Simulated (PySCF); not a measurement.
# 29Si shieldings along a series

GIAO PBE0/pcSseg-1 on GFN2-xTB geometries (PySCF 2.14.0 with density-fitted response routines, gas phase, non-relativistic):

```csv
SMILES,IAO charge (e) of Si,σ(Si) (ppm)
O=Cc1coc(CC[SiH3])n1,0.596,421.3
C[SiH2]CCc1ncco1,0.761,390.5
CN[SiH2]CCc1ncco1,0.876,378.9
Cc1coc(CC[SiH3])n1,0.594,418.8
[SiH3]CCc1ncco1,0.591,419.9
N#C[C@H](C[SiH3])c1ncco1,0.601,421.1
[SiH3]CCc1nccs1,0.611,425.5
Oc1cnc(CC[SiH3])o1,0.591,418.9
C=Cc1cnc(CC[SiH3])o1,0.594,417.2
O[C@H](C[SiH3])c1ncco1,0.590,427.9
[SiH3]COCc1ncco1,0.624,423.8
```

(1) Fit σ(Si) as a line in the IAO charge of Si. How well does it hold?

(2) A further member, `[SiH3]CCCc1ncco1`, has x = 0.601. What does the line predict, and what does the calculation give?

Answers

(1) σ = 516.9 − 159.7 x, with x in e; correlation -0.96, rms deviation 4.2 ppm, largest 6.5 ppm at `[SiH3]COCc1ncco1`. A charge says how many electrons sit at the atom, not how easily they circulate, so such a line holds only within like compounds.

(2) The line gives 420.9 ppm; the calculation 419.8 ppm, a difference of -1.1 ppm, within the usual scatter of the fit.

Run times: 12 timed runs behind this (PBE0/pcSseg-1 NMR shielding; inputs of 17 to 22 atoms) needed 18 to 55 s of wall time each (median 30 s), on one thread of various AMD EPYC and Arm Neoverse processors. The hosts were shared with other jobs.
